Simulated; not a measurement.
Nd3+, configuration [Xe] 4f3. All-electron calculation, scalar-relativistic Kohn-Sham, TASK exchange with Perdew-Wang LDA correlation, spin-polarised, spherical densities, finite nucleus; open shells are filled with parallel spins first (spin-orbit coupling, left out, can overturn this in heavy ions); meta-GGA in the generalised Kohn-Sham scheme; Fermi nuclear charge, rms radius 4.9123 fm. Program: a radial shooting solver on a logarithmic mesh with Libxc functionals.

Unscreened Slater integrals over Kohn-Sham orbitals (hartree). They are taken over the spin-up orbitals.

integral,value
"F0(4f,4f)",0.97427
"F2(4f,4f)",0.45978
"F4(4f,4f)",0.28773
"F6(4f,4f)",0.20677
"F0(4f,5p)",0.65504
"F2(4f,5p)",0.24001
"G2(4f,5p)",0.13078
"G4(4f,5p)",0.10093
"F0(4f,5s)",0.71878
"G3(4f,5s)",0.14600
"F0(4f,4d)",1.1002
"F2(4f,4d)",0.52348
"F4(4f,4d)",0.33320
"G1(4f,4d)",0.61913
"G3(4f,4d)",0.38658
"G5(4f,4d)",0.27275
"F0(5p,5p)",0.55431
"F2(5p,5p)",0.30026
"F0(5p,5s)",0.58582
"G1(5p,5s)",0.39572
"F0(5p,4d)",0.68979
"F2(5p,4d)",0.20053
"G1(5p,4d)",0.057760
"G3(5p,4d)",0.056246
"F0(5s,5s)",0.62552
"F0(5s,4d)",0.76466
"G2(5s,4d)",0.083985
"F0(4d,4d)",1.2781
"F2(4d,4d)",0.65004
"F4(4d,4d)",0.43477

Derived for the open shells (J is the average intra-shell exchange parameter used in DFT+U). 4f: F4/F2 = 0.626, F6/F2 = 0.450, J = (286 F2 + 195 F4 + 250 F6)/6435 = 0.03719 hartree.

Cost: the calculation behind this needed 0.25 s on one thread of Arm Neoverse V2. The host was shared, so the time is rough.
